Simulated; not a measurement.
Values are calculated unless marked as measured or tabulated.
Ionisation ladder of protactinium, from Pa34+ to Pa39+. Each ion is in the ground configuration listed by NIST, and IE = E(next ion) - E(this ion). Level of theory: Dirac Kohn-Sham, PBE, spin-unpolarised, spherical densities, finite nucleus; open shells fill j = l - 1/2 first; Fermi nuclear charge, rms radius 5.6995 fm (a radial shooting solver on a logarithmic mesh with Libxc functionals).

| species | configuration | E (hartree) | IE, Delta-SCF (eV) | -e(HOMO) (eV) | HOMO | <r> HOMO (bohr) | IE, NIST (eV) | kind | error (eV) |
|---|---|---|---|---|---|---|---|---|---|
| Pa34+ | [Kr] 4d10 4f11 | -26701.9875 | 1410.3 | 1378.0 | 4f7/2 | 0.336 | 1370 | theory | +40.3 |
| Pa35+ | [Kr] 4d10 4f10 | -26650.1586 | 1475.7 | 1442.9 | 4f7/2 | 0.333 | 1450 | theory | +25.7 |
| Pa36+ | [Kr] 4d10 4f9 | -26595.9264 | 1542.2 | 1508.8 | 4f7/2 | 0.329 | 1520 | theory | +22.2 |
| Pa37+ | [Kr] 4d10 4f8 | -26539.2514 | 1609.7 | 1575.8 | 4f7/2 | 0.326 | 1600 | theory | +9.7 |
| Pa38+ | [Kr] 4d10 4f7 | -26480.0950 | 1678.3 | 1643.8 | 4f7/2 | 0.322 | 1670 | theory | +8.3 |
| Pa39+ | [Kr] 4d10 4f6 | -26418.4184 | 1761.9 | 1726.6 | 4f5/2 | 0.315 | 1760 | theory | +1.9 |

Reference values: NIST Atomic Spectra Database (exp. = measured, semi-emp. = semi-empirical, theory = theoretical value adopted there). The ionisation energy per charge of the ion left behind rises most, in proportion, at Pa39+ ([Kr] 4d10 4f6), from 43.033 to 44.048 eV. Spin polarisation and multiplet splitting are left out, so open shells lie too high by an amount that depends on their filling.

Beside tabulated values, note that spin-unpolarised runs miss the spin-polarisation part of the exchange energy of open shells.

Timing: 7 timed runs behind this took 0.15 to 5.3 s of wall time each (median 0.16 s), on one thread (processor not recorded).
